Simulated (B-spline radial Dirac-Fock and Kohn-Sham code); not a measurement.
**Es⁷⁺: photoemission with Al Kα (taken as 1486.9 eV) photons**

System: Es⁷⁺ in the configuration [Rn] 5f6.

Level of theory: independent-particle photoionisation in a Dirac-Hartree-Slater potential with a Latter tail, all multipoles, thresholds from Dirac-Fock ΔSCF; a radial finite-basis atomic code. The asymmetry parameter β is from the dipole term alone. Kinetic energies are from the vacuum level. Open shells are spread statistically over j, without multiplet splitting.

The last column is dσ/dΩ = σ/(4π) · [1 + β P₂(cos θ)] at θ = 90° from the polarisation vector of linearly polarised light.

```csv
subshell,electrons,binding (eV),kinetic (eV),σ (kb),β,dσ/dΩ (kb/sr)
4p3/2,4,1463.8,23.07,121,-0.33,11.2
4d3/2,4,1156.9,330.0,170,0.10,12.8
4d5/2,6,1093.7,393.2,270,0.55,15.5
4f5/2,6,687.8,799.1,437,0.79,21.1
4f7/2,8,671.0,815.9,?,?,?
5s,2,560.4,926.5,11.3,1.34,0.298
5p1/2,2,478.1,1008.8,9.15,1.05,0.347
5p3/2,4,387.5,1099.4,39.7,1.10,1.42
5d3/2,4,263.4,1223.5,43.4,0.89,1.92
5d5/2,6,249.4,1237.5,65.2,1.22,2.03
5f5/2,2.57,115.2,1371.7,21.9,1.04,0.833
5f7/2,3.43,112.9,1374.0,27.9,1.06,1.04
6s,2,166.0,1320.9,3.07,1.42,0.0707
6p1/2,2,135.8,1351.1,2.35,1.23,0.0718
6p3/2,4,115.8,1371.1,8.97,1.21,0.283
```

Q: What are σ and β for 4f7/2?

A: σ = 559 kb, the largest of all subshells and 31 % of the total, and β = 0.82, which gives dσ/dΩ = 26.1 kb/sr.

Values without a named source are computed, but for edge energies of neutral atoms, which are taken from tables.
